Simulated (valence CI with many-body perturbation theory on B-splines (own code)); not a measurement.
## Which ion has this spectrum?

A relativistic CI+MBPT calculation for an atom or ion with 13 electrons gives these levels (eV):

```csv
J,Parity,E,g
1/2,odd,0.0,0.63
1/2,even,261.9,2.02
3/2,odd,1311.7,1.31
3/2,even,1528.0,1.59
5/2,even,1554.5,1.31
3/2,even,1576.7,0.96
1/2,even,1596.9,1.29
3/2,even,1645.7,0.84
3/2,odd,1818.0,0.63
3/2,odd,1844.7,1.13
5/2,odd,1847.1,0.99
1/2,odd,1887.1,0.41
5/2,even,1897.5,1.18
3/2,odd,1905.0,1.25
```

The energies are calculated, and their last digits are not significant.

Q: Which is it?
A. Es86+
B. Pu81+
C. Cm83+
D. Bk84+

A: C. Cm83+, ground level (3s^2 3p1/2) J=1/2.

The calculation behind this took 1.7 min of wall time on one thread of Arm Neoverse N1. The host was shared, so the time is rough.
